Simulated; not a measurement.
Reactions of `CBO[SiH2]C`.

Program: an electronic-structure code. Geometries: PBE0-D4/def2-TZVP. ΔE: electronic, gas phase. CBS: MP2 limit from def2 TZ/QZ plus the TZ coupled-cluster correction, frozen cores. This one scheme is used for every species. Scalar relativity is left out up to krypton. Each species was taken in one conformer, which may not be the lowest.

| reaction | MP2/CBS(def2) (kJ/mol) | CCSD/CBS(def2) (kJ/mol) | HF/CBS(def2) (kJ/mol) |
| --- | --- | --- | --- |
| `CBO[SiH2]C` + `[OH][Al]([F])[ZnH]` → `C[BH][Al]([OH])[F]` + `C[SiH2][O][ZnH]` | 128 | 131 | 141 |
| `CBO[SiH2]C` + `BN(B)C` → `BN(B)[SiH2]C` + `CBOC` | 76 | 75 | 80 |
| `CBO[SiH2]C` + `FCN[SiH2]F` → `C[SiH2]NCF` + `CBO[SiH2]F` | 4 | 4 | 5 |
| `CBO[SiH2]C` + `[NH2][ZnH]` → `C[NH][ZnH]` + `BO[SiH2]C` | 105 | 103 | 94 |
| `CBO[SiH2]C` + `CC(=N)Cl` → `BO[SiH2]C` + `C/N=C(/C)Cl` | 71 | 74 | 72 |
| `CBO[SiH2]C` + H₂ → `BC` + `C[SiH2]O` | 133 | 125 | 115 |
| `CBO[SiH2]C` + `N[SiH2]C(N)[SiH3]` → `CBC(N)[SiH3]` + `C[SiH2]O[SiH2]N` | -14 | -12 | -15 |
| `CBO[SiH2]C` + `[CH3][AlH][SiH](O)F` → `[CH3][AlH][SiH2]C` + `CBO[SiH](O)F` | -39 | -41 | -42 |
| `CBO[SiH2]C` + `OCO` → `C[SiH2]OCO` + `CBO` | 0 | 1 | 5 |
| `CBO[SiH2]C` → `BCC(O)[SiH3]` | 403 | 396 | 411 |

Task: Give the CCSD(T)/CBS values in the same order. (Estimate.)

Result: Computed: 131, 73, 4, 103, 72, 129, -10, -40, 0, 394 kJ/mol.

Largest T1 diagnostic: 0.016, for `[NH2][ZnH]`.

Wall-clock times of runs on species here: PBE0-D4/def2-TZVP vibrational analysis (19 runs), 0.15 s to 3.9 min each. They ran on 2 to 4 threads of various AMD EPYC, Arm Neoverse and Intel Xeon processors (where recorded), plus one NVIDIA H100 GPU for one of the runs. Some shared hosts and GPUs; development build.
